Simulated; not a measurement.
Compare A (`O[SiH](F)[SiH2]F`) with its isomer B (`F[SiH](F)O[SiH3]`).

Gas-phase electronic energies from the program, PBE0-D4/def2-TZVP geometries. CBS: MP2 limit from def2 TZ/QZ plus the TZ coupled-cluster correction, frozen cores. DFT in def2-TZVPP. B3LYP here is the variant with VWN-RPA as its local correlation; programs differ in this. Each species was taken in one conformer, which may not be the lowest.

(1) Which isomer does CCSD(T)/CBS put lower? Give the gap. (An estimate is asked.)

(2) Give E(B) − E(A) in kJ/mol with HF/def2-TZVPP, r2SCAN-D4, ωB97M-V, CCSD(T)/def2-SVP, PBE-D4, B3LYP, CCSD(T)/def2-TZVPP. (Estimate.)

(3) Does the order hold for the free energy at 298.15 K (harmonic terms from PBE0-D4)? (Best estimate.)

Largest T1 diagnostic: 0.012.

Answers

(1) Computed: B, by 163.3 kJ/mol.

(2) Computed: HF/def2-TZVPP -190.1, r2SCAN-D4 -156.2, ωB97M-V -162.6, CCSD(T)/def2-SVP -163.1, PBE-D4 -130.6, B3LYP -157.5, CCSD(T)/def2-TZVPP -165.7. None reverses the order clearly.

(3) The calculation gave: Yes: G(B) − G(A) = -170.7 kJ/mol, for one conformer each. Modes under 60 cm⁻¹, often nearly free rotors, make the harmonic entropy too high.

From r2SCAN to r2SCAN0 (25 % exact exchange), in def2-TZVPP and without D4, E(B) − E(A) moves by −6.5 kJ/mol. Leaving LDA and LC-ωPBE aside and taking each functional with its dispersion term where it has one, the values, not all of them listed here, spread over 42.2 kJ/mol, from BHLYP-D4 to PBE-D4. LDA lies −7.7 kJ/mol from PBE without D4.

Wall-clock times of runs on species here (9 atoms): PBE0-D4/def2-TZVPP single point (2 runs), 2 to 2.6 s each; PBE-D4/def2-TZVPP single point (2 runs), 1.7 to 4 s each; wB97M-V/def2-TZVPP single point (2 runs), 7 to 8.5 s each; PBE0-D4/def2-TZVP vibrational analysis (2 runs), 76 s to 2.1 min each. They ran on 4 threads of Arm Neoverse V2 or Intel Xeon Platinum 8375C. The hosts were shared, and the program was a development build.
